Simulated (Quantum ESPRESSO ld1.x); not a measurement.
Values are calculated unless marked as measured or tabulated.
The aim is the plutonium ion Pu3+ in [Rn] 5f5. This ld1.x (Quantum ESPRESSO 7.5) run was made with `OMP_NUM_THREADS=1 ld1.x < ld1.in > ld1.out`. Can the result be used? Name any fault.

```
 &input
    zed=94.0,
    iswitch=5,
    rel=2,
    dft='PBESOL',
    config='[Rn] 5f5',
    lsmall=.true.,
    prefix='ld1',
    max_out_wfc=37,
    file_charge='ld1.rho',
 /
```

Output (excerpt):

```
     Program LD1 v.7.5 starts

 %%%%%%%%%%%%%%%%%%%%%%%%%%%%%%%%%%%%%%%%%%%%%%%%%%%%%%%%%%%%%%%%%%%%%%%%%%%%%%
     Error in routine ld1_readin (1):
     wrong iswitch
 %%%%%%%%%%%%%%%%%%%%%%%%%%%%%%%%%%%%%%%%%%%%%%%%%%%%%%%%%%%%%%%%%%%%%%%%%%%%%%

     stopping ...
```

Answer. No (refused). The line at issue: iswitch=5. The program stops in ld1_readin with "wrong iswitch": iswitch takes 1 to 4. The sound input gives -29683.49 hartree.
